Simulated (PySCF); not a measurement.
# Computed structure and properties of [Yb(CN)2]+

System: [Yb(CN)2]+ (singlet in the valence; each metal's 4f electrons, 13 of them, lie in its core potential, out of spins and levels); start: template (C2v). Method: PySCF 2.14.0, RKS PBE0, Yb lcecp-1-SVP with ECP59, C def2-SVP, N def2-SVP; non-relativistic Hamiltonian with scalar-relativistic core potentials where named; density fitting; no spin-orbit coupling.

Input of the relaxation:

```python
mol = gto.M(atom='''
Yb     0.00000     0.00000    -0.28410
C      2.18300    -0.00000     0.69280
N      3.25090    -0.00000     1.17080
C     -2.18300     0.00000     0.69280
N     -3.25090     0.00000     1.17080''',
    basis={'Yb': 'lcecp-1-SVP', 'C': 'def2-SVP', 'N': 'def2-SVP'},
    ecp={'Yb': 'lcecp-1-SVP'},
    charge=1, spin=0)
mf = dft.RKS(mol, xc='PBE0')
mf.grids.atom_grid = (50, 194)  # f atoms: unpruned, at least (60, 302)
mf = mf.density_fit()  # fitting sets: Yb AutoAux, C def2-universal-JKFIT, N def2-universal-JKFIT
mf.conv_tol = 1e-08; mf.max_cycle = 55
mf.kernel(dm0)  # dm0: converged density of the start geometry
# quasi-Newton relaxation in Cartesian coordinates to a largest gradient under 0.00045 Eh/bohr, steps kept in the point group
```

Run from Python with OMP_NUM_THREADS=2; the lines above give its settings. Where DIIS fails, smearing, a level shift and second-order steps follow.
It took 34 s on 2 threads of Arm Neoverse V2, on a shared host, from the converged density of the start.

Course of the relaxation:

```tsv
step	energy above end (eV)	largest force component within the symmetry (eV/Å)
0	0.4654	1.524
1	0.2070	0.769
2	0.0748	0.631
3	0.0452	0.399
4	0.0117	0.516
5	0.0042	0.267
6	0.0031	0.042
7	0.0027	0.035
8	0.0020	0.048
9	0.0009	0.218
10	0.0003	0.018
11	0.0001	0.036
12	0.0000	0.036
13	0.0000	0.017
```

Relaxed geometry (C2v):

```xyz
5

Yb    0.0000    0.0000   -0.5420
C     1.8221    0.0000    0.6999
N     2.8282    0.0000    1.2927
C    -1.8221    0.0000    0.6999
N    -2.8282    0.0000    1.2927
```

```csv
contact,Å
Yb1–C2 (CN),2.205
Yb1–C4 (CN),2.205
```

On the finer grid (75, 302):

| Quantity | Value |
| --- | --- |
| HOMO | -14.33 eV |
| LUMO | -8.93 eV |
| Dipole about the centre of mass | 7.75 D |
| Set of Mulliken populations of Yb1 outside the core potential | s 2.35, p 6.16, d 0.91, f 0.02 |
| D3(BJ) dispersion energy (not in the energies) | -0.099 eV |

```csv
atom,Mulliken (e),Löwdin (e),spin (e)
Yb1,1.56,1.28,0.00
C2,-0.31,-0.25,0.00
N3,0.03,0.11,0.00
C4,-0.31,-0.25,0.00
N5,0.03,0.11,0.00
```

The 4f levels lie in the core potential and are missing. Their spin isn't counted.

On the grid (50, 194), as all that follows. Harmonic modes: a minimum within the noise of the softest modes; lowest 47 cm⁻¹ (negative: unstable), highest 2281 cm⁻¹, zero-point energy 0.376 eV.

Taking off one CN (charge -1, singlet; the rest: singlet) in vacuum, both parts rigid, costs 14.08 eV; the small basis without counterpoise inflates it. Most of it is the attraction of opposite charges; other ways to part are cheaper, and one spin state was tried for the rest.

Rigid scan of CN along the line from its metal:

```
distance to C2 (Å)  energy (eV)
              1.91        0.986
              2.01        0.384
              2.11        0.084
              2.21        0.000
              2.31        0.067
              2.41        0.238
              2.61        0.761
              2.91        1.712
              3.31        2.904
              3.81        4.026
```

One start shape was tried, so this needn't be the lowest isomer.

An lcecp potential fixes the number of 4f electrons, so in runs with it no electron can move into or out of that shell.
